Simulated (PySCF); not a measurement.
One change at a time: excitation energies

Method used: TDDFT wB97X-D/def2-SVPD, vertical, gas phase, core orbitals frozen in the response in PySCF. Geometries: PBE0-D3(BJ)/def2-SVP; one conformer of each isolated species. Triplets are in the Tamm–Dancoff approximation. 'Strongest' means the level of largest summed f among the lowest 10 singlets; it needn't be the same kind of state in each.

Parent: `BN(C)C`, with lowest singlet excitation energy 7.11 eV, mean static polarisability 50.8 au, energy of the strongest computed level 7.11 eV, HOMO energy -9.30 eV. Its spectrum: 7.11 eV (f 0.288); 7.22 eV (f 0.006); 7.26 eV (f 0.000); 8.54 eV (f 0.000); 8.54 eV (f 0.055).

(1) Order the derivatives by their lowest singlet excitation, lowest first, with the shift from the parent.
A. H on B replaced by CH2SiH3: `CN(C)BC[SiH3]`
B. H on B replaced by tBu: `CN(C)BC(C)(C)C`
C. H on B replaced by OiPr: `CC(C)OBN(C)C`

(1) C (shift -0.56 eV), B (shift -0.42 eV), A (shift -0.31 eV).

```tsv
change	SMILES	Δ S1 (eV)	Δ α (au)	Δ strongest (eV)	Δ HOMO (eV)
H on B replaced by CH2SiH3	CN(C)BC[SiH3]	-0.31	+38.7	-0.31	+0.29
H on B replaced by OiPr	CC(C)OBN(C)C	-0.56	+40.3	-0.16	+0.87
H on B replaced by tBu	CN(C)BC(C)(C)C	-0.42	+47.5	-0.14	+0.20
```

S1 falls most with H on B replaced by OiPr (-0.56 eV); all changes lower it. S1 is simply the lowest singlet of each species and needn't be the same kind of state throughout.

Lowest levels of each derivative:
- `CN(C)BC[SiH3]`: 6.79 eV (f 0.300); 6.95 eV (f 0.034); 7.36 eV (f 0.007)
- `CC(C)OBN(C)C`: 6.55 eV (f 0.009); 6.95 eV (f 0.288); 7.59 eV (f 0.011)
- `CN(C)BC(C)(C)C`: 6.69 eV (f 0.000); 6.97 eV (f 0.274); 7.03 eV (f 0.004)

Time and hardware: 4 timed runs behind this (TDDFT wB97X-D/def2-SVPD; inputs of 12 to 24 atoms) needed 36 s to 4.6 min of wall time each, on one thread of various Arm Neoverse and Intel Xeon processors. The hosts were shared with other jobs, which can slow a run.
